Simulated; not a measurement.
`C[CH2][Zn][OH]` → 2 C• + 6 H• + O• + Zn (atom)  (atomization)

Program: an electronic-structure code. Geometries: PBE0-D4/def2-TZVP. ΔE: electronic, gas phase. CCSD(T)/CBS is the MP2 limit (def2-TZVPP, def2-QZVPP) plus CCSD(T) − MP2 in def2-TZVPP, frozen cores. This one scheme is used for every species, atoms too. For atomizations the MP2-based limit and the directly extrapolated one differ by several kJ/mol either way, and by 10 to 25 for some Ge, Se and Sn compounds, so smaller differences from it don't rank the levels. DFT in def2-TZVPP. B3LYP here is the variant with VWN-RPA as its local correlation; programs differ in this. No spin–orbit coupling; open shells (•) take unrestricted orbitals. Spin–orbit coupling would lower the free atoms: a little for C, O. Scalar relativity is left out up to krypton. Each species was taken in one conformer, which may not be the lowest.

| level | ΔE (kcal/mol) |
| --- | --- |
| B3LYP | 816.4 |
| SCS-MP2/def2-QZVPP | 831.3 |

What does CCSD(T)/CBS give? (Best estimate.)

The calculation gave: +828.4 kcal/mol. The listed levels differ from it by -12.0, 2.9 kcal/mol.

What do rigid-rotor, harmonic-oscillator terms from PBE0-D4/def2-TZVP frequencies (298.15 K, 1 bar) make of the CCSD(T)/CBS value? (Best estimate.)

The program gave: ΔZPE = -48.5 kcal/mol, ΔH = +789.9 kcal/mol, ΔS = 982 J/(mol·K), ΔG = +719.9 kcal/mol. Open shells count their whole term as degenerate. Modes under 50 cm⁻¹ make the entropy rough.

Largest T1 diagnostic among the species: 0.017.

At CCSD(T), def2-SVP lies −46.5 kcal/mol from the extrapolated value and def2-TZVPP −20.5 kcal/mol: correlation converges slowly with the basis, and small sets miss more of it in the bonded molecule than in its fragments. From BLYP to BHLYP (50 % exact exchange), in def2-TZVPP and without D4, ΔE moves by −17.7 kcal/mol: exact exchange takes away binding that semilocal exchange gives to molecules.

Wall-clock times of runs on species here (10 atoms): PBE0-D4/def2-TZVPP single point, 3 s; PBE0-D4/def2-TZVP relaxation, 1.7 min; PBE0-D4/def2-TZVP vibrational analysis, 2.2 min. They ran on 4 threads of Intel Xeon Platinum 8175M. The hosts were shared, and the program was a development build.
